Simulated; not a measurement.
The numbers below are computed, except where a source is named.
Bi IV, 80 electrons, occupied as [Kr] 4d10 4f14 5s2 5p5.5 5d10 6s2 6d0.5 (fractional occupations, a model configuration).

Level of theory: Dirac Kohn-Sham, exchange-only PBE, spin-unpolarised, spherical densities, finite nucleus; open shells fill j = l - 1/2 first; Fermi nuclear charge, rms radius 5.5211 fm (a radial shooting solver on a logarithmic mesh with Libxc functionals).

Energy parts (eV):
| part | energy |
|---|---|
| total | -586848.35 |
| kinetic | 685606.86 |
| electron-nucleus | -1484765.52 |
| Hartree | 222987.64 |
| exchange | -10677.33 |

Orbitals (lengths in bohr, moments of r in powers of bohr; <r^-3> diverges for s and p1/2; r(max) is where P^2 peaks):
orbital	occ.	eigenvalue (eV)	<r^2>	<r^-3>	<r>	r(max)
1s1/2	2	-90486.58	0.0003465	-	0.01580	0.009661
2s1/2	2	-16271.92	0.005190	-	0.06579	0.05643
2p1/2	2	-15642.92	0.003643	-	0.05388	0.04119
2p3/2	4	-13323.33	0.004823	24420	0.06293	0.04902
3s1/2	2	-3952.076	0.03361	-	0.1710	0.1588
3p1/2	2	-3666.070	0.03049	-	0.1615	0.1478
3p3/2	4	-3146.734	0.03680	5794	0.1780	0.1636
3d3/2	4	-2675.236	0.02802	1019	0.1545	0.1269
3d5/2	6	-2565.105	0.02972	827.0	0.1595	0.1312
4s1/2	2	-931.9585	0.1606	-	0.3770	0.3564
4p1/2	2	-807.2698	0.1625	-	0.3777	0.3536
4p3/2	4	-679.2508	0.1933	1435	0.4124	0.3855
4d3/2	4	-475.7537	0.1999	229.9	0.4160	0.3763
4d5/2	6	-451.8517	0.2104	182.2	0.4271	0.3859
4f5/2	6	-187.7334	0.2287	40.68	0.4377	0.3398
4f7/2	8	-182.2368	0.2351	38.50	0.4439	0.3442
5s1/2	2	-189.1514	0.7713	-	0.8298	0.7710
5p1/2	2	-145.7214	0.8762	-	0.8821	0.8059
5p3/2	3.5	-120.7916	1.059	276.1	0.9696	0.8814
5d3/2	4	-59.6218	1.603	31.03	1.182	1.009
5d5/2	6	-56.4707	1.709	24.07	1.220	1.039
6s1/2	2	-41.4415	4.426	-	1.990	1.793
6p1/2	0	-31.1587	5.873	-	2.289	2.030
6p3/2	0	-27.8825	7.068	36.32	2.513	2.241
6d3/2	0.5	-16.3140	14.01	3.049	3.535	3.147
6d5/2	0	-15.9996	14.61	2.458	3.611	3.225
7s1/2	0	-16.5804	19.99	-	4.244	4.053

The highest occupied level is 6d3/2 at -16.314 eV. The configuration is held as typed, so some empty levels lie below it. Summed over all electrons, <r^2> = 46.86 bohr^2, which gives a Langevin (diamagnetic) susceptibility term of -37.1 x 10^-6 cm^3/mol. The density falls to 0.001 e/bohr^3 at r = 3.92 bohr. The electron density at the nucleus is 2.969e+06 e/bohr^3.

Time and hardware: the calculation behind this took 0.14 s on one thread (processor not recorded).
